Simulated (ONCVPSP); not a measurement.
**Fr (Z = 87): ONCV pseudisation with PBEsol, scalar-relativistic reference atom.**

francium, optimised norm-conserving Vanderbilt (ONCV), made with ONCVPSP 4.0.1 (PBEsol, scalar-relativistic). Core [Xe] 4f14 5d10, reference 6s2 6p6 7s1. Waves: 6s+7s: rc 3.92 bohr, ncon 4, nbas 8, qcut 4.8 1/bohr, 3 projectors, debl 2.9 Ha; 6p: rc 3.42 bohr, ncon 5, nbas 10, qcut 5.1 1/bohr, 2 projectors, debl 3.5 Ha; d scattering state at 0.11 Ha: rc 4.28 bohr, ncon 4, nbas 7, qcut 2.4 1/bohr, 2 projectors, debl 0.3 Ha. Local part: polynomial inside 2.68 bohr (lpopt 3, dvloc0 3 Ha). Core correction: polynomial model core, fcfact 0.25.

In the d channel the program set the typed energies aside and used 0.050, 0.350 Ha.

All-electron outer shells of the reference configuration (PBEsol, scalar-relativistic, ld1.x):

| shell | level (eV) | outermost node (bohr) | outermost maximum (bohr) |
| --- | --- | --- | --- |
| 6s | -28.53 | 0.88 | 1.58 |
| 6p | -12.24 | 1.01 | 1.93 |
| 7s | -2.17 | 2.12 | 4.58 |

What the tests gave:

```
Cutoffs needed             : 6.3 Ha and 8.4 Ha (the cutoffs (Ha) at which the residual kinetic energy of the hardest occupied pseudo-wave falls to 1 and 0.1 mHa per electron)
Ghost test                 : no bound ghost flagged; GHOST(+) flagged for s at 109.4 eV
Largest excitation error   : -19 meV (all-electron minus pseudo) for 6s2 6p5 7s1, out of 4 test configurations
rms error of d²Exc/dni dnj : 6.02 mHa without and 1.17 mHa with the model core
```

Generation and tests took about 6.9 s on one core of a shared server CPU.
